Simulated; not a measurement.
Results of a calculation; reference values are marked as such.
Problem. These are the eigenvalues of the occupied orbitals of an atom or ion with whole-number occupations (hartree). Level of theory: scalar-relativistic Kohn-Sham, SCAN, spin-unpolarised, spherical densities, finite nucleus; meta-GGA in the generalised Kohn-Sham scheme; Fermi nuclear charge, rms radius of each element as measured or else 0.836 A^(1/3) + 0.57 fm (a radial shooting solver on a logarithmic mesh with Libxc functionals).

1s: -4736.219
2s: -903.0742
2p: -739.0972
3s: -233.0095
3p: -187.7814
3d: -150.8973
4s: -62.39844
4p: -47.59965
4d: -33.50182
4f: -18.93990
5s: -15.40319
5p: -10.73669
5d: -6.00270
6s: -3.49667
6p: -2.34178
5f: -1.69084

Which element is it, and in what charge state? The configuration may be excited.

Solution. Z = 96, curium, charge +4: Cm4+ in [Rn] 5f6. The list shows which subshells hold electrons but not how many an open one holds; the 1s level, -4736.2 hartree, gives Z - s = 97.3 by -(Z - s)^2/2, which with screening and relativity narrows Z to a few neighbours, and the depths of the outer levels then fix element, charge and occupations together.

Time and hardware: the run behind this needed 0.18 s on one thread (processor not recorded).
